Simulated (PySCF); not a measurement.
**Dipole moment and polarisability of WCp(SnMe3)(CO)3**

Species: WCp(SnMe3)(CO)3, C11H14O3SnW (singlet state).
Structure used (PBE0-D3(BJ)/def2-SVP), in Å, numbered top down from 1:
```xyz
30
C11H14O3SnW angstrom
W     -1.346   -0.006    0.329
C      0.103    0.001    2.225
C     -0.691   -1.181    2.277
C     -2.051   -0.792    2.417
C     -2.098    0.639    2.449
C     -0.767    1.123    2.332
H      1.190    0.038    2.168
H     -0.318   -2.203    2.229
H     -2.901   -1.465    2.512
H     -2.991    1.247    2.577
H     -0.463    2.169    2.335
Sn     1.178    0.023   -1.039
C      0.974    0.033   -3.181
C      2.257    1.795   -0.427
C      2.274   -1.742   -0.439
H      1.964    0.032   -3.660
H      0.424    0.931   -3.496
H      0.419   -0.859   -3.504
H      1.676    2.688   -0.697
H      2.431    1.797    0.659
H      3.229    1.834   -0.940
H      2.432   -1.758    0.649
H      1.709   -2.638   -0.732
H      3.254   -1.761   -0.938
C     -1.200    1.576   -0.857
O     -1.126    2.543   -1.488
C     -3.169   -0.002   -0.456
O     -4.243   -0.001   -0.869
C     -1.188   -1.554   -0.898
O     -1.106   -2.506   -1.551
```

Level: B3LYP/def2-SVPD (PySCF), static field, nuclei fixed, core orbitals frozen in the response. The polarisability tensor in these axes (au):

```
x   232.21   0.31 -12.29
y     0.31 202.11  -0.46
z   -12.29  -0.46 217.01
```

Problem. Diagonalise the tensor; give its mean and Δα, where Δα² is half the sum of the squared differences of the eigenvalues.

Solution. Principal values 202.09, 210.17 and 239.06 au; mean 217.11 au = 32.17 Å³ = 35.80 × 10⁻⁴⁰ C²·m²/J; Δα = 33.67 au (16 % of the mean).

Problem. What is the dipole moment, and where does it point?

Solution. (1.75, -0.05, 4.16) D, 4.51 D in size, pointing from the negative to the positive side. Measured along this direction, the outermost atoms are H17 and H18 at the negative end and H7 at the positive end.

Problem. Find the Langevin capture rate constant for NO+ (29.998 u) meeting this molecule (497.947 u), k = 2.342 × 10⁻⁹ cm³/s × √(α in Å³ / reduced mass in u).

Solution. The reduced mass is 28.29 u, so k = 2.50 × 10⁻⁹ cm³/s. The formula leaves out the permanent dipole, which adds to the capture rate.

Problem. What would n − 1 = 2πNα be for an ideal gas of these molecules at 500 K and 1 atm, electronic part alone?

Solution. N = p/kT = 1.4678 × 10¹⁹ cm⁻³, so n − 1 = 2π × N × 32.17 × 10⁻²⁴ cm³ = 2967 × 10⁻⁶ at long wavelengths, for an ideal gas.

Problem. How large is μ²/3kT at 500 K beside α?

Solution. In Gaussian units μ²/3kT = 98.23 Å³ against 32.17 Å³, a ratio of 3.05; the Debye molar polarisation (4π/3)N_A(α + μ²/3kT) is 328.9 cm³/mol, leaving out the vibrational part.

Geometry: PBE0-D3(BJ)/def2-SVP; no solvent, vibrations or thermal averaging. Atoms past krypton carry effective core potentials; spin–orbit coupling is left out.

Run time: the TDDFT B3LYP/def2-SVPD run behind this (30 atoms in its input) took 5.2 min of wall time on 2 threads of Intel Xeon 6975P-C, with a peak memory of 3.8 GiB. The host was shared with other jobs, which can slow a run.
